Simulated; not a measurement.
Problem. Spin polarisation of the 4p3 shell in As. Start: [Ar] 3d10 4s2 4p(up 1.5, down 1.5); electrons of 4p are moved from spin down to spin up, other shells keep equal spins. Calculated with a radial shooting solver on a logarithmic mesh with Libxc functionals: scalar-relativistic Kohn-Sham, LDA (Slater exchange, Perdew-Wang correlation), spin-polarised, spherical densities, finite nucleus; Fermi nuclear charge, rms radius of each element as measured or else 0.836 A^(1/3) + 0.57 fm. Estimate the energy gained and the exchange splitting at a moment of 3 Bohr magnetons.

Solution. At moment 3 the spin-polarisation energy is -1.405 eV and the 4p exchange splitting 1.902 eV, that is 0.634 eV per Bohr magneton; E = -I m^2/4 would give I = 0.624 eV.

Two timed runs behind this needed 0.18 s of wall time each, on one thread (processor not recorded).
